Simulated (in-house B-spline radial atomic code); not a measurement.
Radial electron density of Cm4+, [Rn] 5f6. Computed with a radial B-spline atomic code at the basis-set limit: Dirac-Kohn-Sham HSE06, spherical fractional occupations, Fermi nucleus of rms radius 5.81532 fm.

Caution: exact exchange at fractional occupations of open shells leaves self-interaction of up to several eV.

Columns: r (bohr), 4πr²n(r) (electrons per bohr), bar.

```
0.000259    4.521 #
0.000322    6.228 #
  0.0004    8.497 ##
0.000498    11.54 ###
0.000619    15.51 ####
 0.00077    20.72 #####
0.000957    27.39 ######
 0.00119    35.87 ########
 0.00148    46.43 ###########
 0.00184    59.23 ##############
 0.00229    74.32 #################
 0.00284    90.99 #####################
 0.00353    108.8 #########################
 0.00439    126.1 ##############################
 0.00546    140.7 #################################
 0.00679    150.2 ###################################
 0.00845    152.6 ####################################
  0.0105      148 ###################################
  0.0131    139.3 #################################
  0.0162    133.3 ###############################
  0.0202      137 ################################
  0.0251    153.5 ####################################
  0.0312    175.6 #########################################
  0.0388    187.8 ############################################
  0.0482    178.9 ##########################################
    0.06    158.5 #####################################
  0.0746    153.7 ####################################
  0.0927    172.9 #########################################
   0.115    183.7 ###########################################
   0.143    156.4 #####################################
   0.178    120.4 ############################
   0.222    122.5 #############################
   0.275    135.6 ################################
   0.342    110.3 ##########################
   0.426    66.38 ################
   0.529    47.27 ###########
   0.658     43.3 ##########
   0.818    33.57 ########
    1.02    22.02 #####
    1.26    15.17 ####
    1.57     9.73 ##
    1.96    4.681 #
    2.43     1.54 
    3.02   0.3088 
    3.76  0.03412 
    4.67 0.001881 
    5.81 4.669e-05
```

On this grid the curve has 4 maxima, near 0.00845, 0.0388, 0.115, 0.275 bohr.

The 6p3/2 radial function P(r) = rR(r), positive near the nucleus, with its small component Q(r) (sign convention: Q ≈ (P' + κP/r)/2c):

| r (bohr) | P | Q |
| --- | --- | --- |
| 0.00077 | 0.0009301 | -0.0001686 |
| 0.00119 | 0.002059 | -0.0003742 |
| 0.00184 | 0.004511 | -0.0008223 |
| 0.00284 | 0.009678 | -0.001772 |
| 0.00439 | 0.02025 | -0.003735 |
| 0.00679 | 0.04061 | -0.007586 |
| 0.0105 | 0.07592 | -0.01451 |
| 0.0162 | 0.1262 | -0.02523 |
| 0.0251 | 0.1719 | -0.03794 |
| 0.0388 | 0.1511 | -0.04399 |
| 0.06 | -0.008034 | -0.02958 |
| 0.0927 | -0.2195 | 0.005554 |
| 0.143 | -0.1304 | 0.02581 |
| 0.222 | 0.2818 | 0.001899 |
| 0.342 | 0.1427 | -0.01745 |
| 0.529 | -0.4705 | 0.001929 |
| 0.818 | -0.06426 | 0.01058 |
| 1.26 | 0.8284 | -0.001408 |
| 1.96 | 0.7536 | -0.005023 |
| 3.02 | 0.2194 | -0.001645 |
| 4.67 | 0.01638 | -0.0001275 |

The calculation behind this needed 16 s of wall time on one thread (processor not recorded).
